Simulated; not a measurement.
Reactions of GaH$_{5}$SiZn, SMILES `[SiH3][Zn][GaH2]`.

Calculated with an electronic-structure code (gas phase, PBE0-D4/def2-TZVP geometries, no zero-point term in ΔE). CCSD(T)/CBS is the MP2 limit (def2-TZVPP, def2-QZVPP) plus CCSD(T) − MP2 in def2-TZVPP, frozen cores. This one scheme is used for every species, atoms too. For atomizations the MP2-based limit and the directly extrapolated one differ by several kJ/mol either way, and by 10 to 25 for some Ge, Se and Sn compounds, so smaller differences from it don't rank the levels. DFT in def2-TZVPP. No spin–orbit coupling; open shells (•) take unrestricted orbitals. Spin–orbit coupling would lower the free atoms: a little for Si; clearly for Ga. Elements past krypton have def2 core potentials. Bonds to Ga, Ge, Sn, Zn are less sure, by a few kJ/mol each and by 10 to 20 or more in all where they break to atoms, as the def2 sets lack core-valence functions. Scalar relativity is left out up to krypton. One conformer a species, not always the lowest. Close contacts that the SMILES don't draw, and that count in the energies: Ga···O 2.21 Å in `OB[NH][GaH2]`.

```json
{"reaction": "`[SiH3][Zn][GaH2]` + H–F → `[F][Zn][GaH2]` + SiH₄", "PBE0-D4 (kJ/mol)": "-63", "MP2/CBS(def2) (kJ/mol)": "-83", "r2SCAN-D4 (kJ/mol)": "-80"}
{"reaction": "`[SiH3][Zn][GaH2]` → Ga• + 5 H• + Si• + Zn (atom)", "PBE0-D4 (kJ/mol)": "1723", "MP2/CBS(def2) (kJ/mol)": "1727", "r2SCAN-D4 (kJ/mol)": "1765"}
{"reaction": "`[SiH3][Zn][GaH2]` + `BO[SiH2]C` → `C[SiH2][O][GaH2]` + `[BH2][Zn][SiH3]`", "PBE0-D4 (kJ/mol)": "133", "MP2/CBS(def2) (kJ/mol)": "122", "r2SCAN-D4 (kJ/mol)": "126"}
{"reaction": "`[SiH3][Zn][GaH2]` + `[CH3][SnH2][SiH2]O` → `[CH3][SnH2][GaH2]` + `O[SiH2][Zn][SiH3]`", "PBE0-D4 (kJ/mol)": "0", "MP2/CBS(def2) (kJ/mol)": "0", "r2SCAN-D4 (kJ/mol)": "-1"}
{"reaction": "`[SiH3][Zn][GaH2]` + `BC` → `B[CH2][Zn][GaH2]` + SiH₄", "PBE0-D4 (kJ/mol)": "-7", "MP2/CBS(def2) (kJ/mol)": "-26", "r2SCAN-D4 (kJ/mol)": "-13"}
{"reaction": "`[SiH3][Zn][GaH2]` + `C[SiH3]` → `[SiH3][CH2][Zn][GaH2]` + SiH₄", "PBE0-D4 (kJ/mol)": "34", "MP2/CBS(def2) (kJ/mol)": "13", "r2SCAN-D4 (kJ/mol)": "29"}
{"reaction": "`[SiH3][Zn][GaH2]` + `OBN[SiH2]O` → `O[SiH2][Zn][SiH3]` + `OB[NH][GaH2]`", "PBE0-D4 (kJ/mol)": "53", "MP2/CBS(def2) (kJ/mol)": "52", "r2SCAN-D4 (kJ/mol)": "50"}
{"reaction": "`[SiH3][Zn][GaH2]` + H₂O → `[OH][Zn][SiH3]` + `[GaH3]`", "PBE0-D4 (kJ/mol)": "1", "MP2/CBS(def2) (kJ/mol)": "-18", "r2SCAN-D4 (kJ/mol)": "-15"}
{"reaction": "`[SiH3][Zn][GaH2]` + `[NH2][AlH][SiH2]O` → `[NH2][AlH][GaH2]` + `O[SiH2][Zn][SiH3]`", "PBE0-D4 (kJ/mol)": "6", "MP2/CBS(def2) (kJ/mol)": "6", "r2SCAN-D4 (kJ/mol)": "4"}
{"reaction": "`[SiH3][Zn][GaH2]` + `C#[C][GeH2][Cl]` → `C#[C][GeH2][GaH2]` + `[SiH3][Zn][Cl]`", "PBE0-D4 (kJ/mol)": "-77", "MP2/CBS(def2) (kJ/mol)": "-87", "r2SCAN-D4 (kJ/mol)": "-81"}
```

Q: Give the CCSD(T)/CBS values in the same order. (Estimate.)

A: The calculation gave: -78, 1752, 124, 1, -17, 22, 53, -9, 6, -84 kJ/mol.

Largest T1 diagnostic: 0.017, for Zn (atom).

Wall-clock times of runs on species here (2 to 12 atoms): PBE0-D4/def2-TZVPP single point (24 runs), 0.15 to 6 s each on 2 to 4 threads, plus one NVIDIA H100 GPU for one of the runs; r2SCAN-D4/def2-TZVPP single point (24 runs), 0.45 to 8.5 s each on 2 to 4 threads, plus one NVIDIA H100 GPU for one of the runs; CCSD(T)/def2-QZVPP single point (5 runs), 0.75 to 29 s each on 2 threads, plus one NVIDIA H100 GPU for one of the runs; PBE0-D4/def2-TZVP relaxation (24 runs), 0.76 s to 3.3 min each on 2 to 4 threads, plus one NVIDIA H100 GPU for one of the runs; CCSD(T)/def2-TZVPP single point (16 runs), 0.25 s to 9.9 min each on 2 to 4 threads; PBE0-D4/def2-TZVP vibrational analysis (22 runs), 0.8 s to 4.2 min each on 2 to 4 threads, plus one NVIDIA H100 GPU for one of the runs. They ran on various AMD EPYC, Arm Neoverse and Intel Xeon processors (where recorded). Some hosts and some GPUs were shared with other jobs. The program was a development build.
